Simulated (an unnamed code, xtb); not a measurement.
One start, two levels: [GaHF3]−, start shape: trigonal monopyramidal, F at the apex.

```xyz
5

Ga    -0.0650    -0.2557    -0.2359
F      0.4761     0.8913     0.9715
F     -0.1574     1.0325    -1.4183
F     -1.4588    -0.6385     0.7525
H      1.2053    -1.0296    -0.0700
```
Charge -1, spin multiplicity 1.

With GFN2-xTB as run in xtb the first stationary point (minimum) lies 16.0 kcal/mol below the start; the intended bonds are there, in a shape that is tetrahedral; point group C3v.

Question: What does PBE0/def2-TZVPD, restricted in the unnamed code give from the same start?

Answer: The same connectivity: the first stationary point (minimum) lies 29.1 kcal/mol below the start; the intended bonds are there, in a shape that is tetrahedral; point group C3v.
Bond lengths (Å): Ga1–F2 1.809, Ga1–F3 1.809, Ga1–F4 1.809, Ga1–H5 1.583; angles (°): F2–Ga1–F3 106.4, F2–Ga1–F4 106.4, F2–Ga1–H5 112.4, F3–Ga1–F4 106.4, F3–Ga1–H5 112.4, F4–Ga1–H5 112.4.  Bonds are judged by distance (1.2 times the sum of covalent radii, 1.32 for bridging hydrogen, 1.5 where pieces are held stiffly; atoms across a flat four-ring of two O, N, S or halogen bridges, and doubly bridged s-block atoms, are not joined).
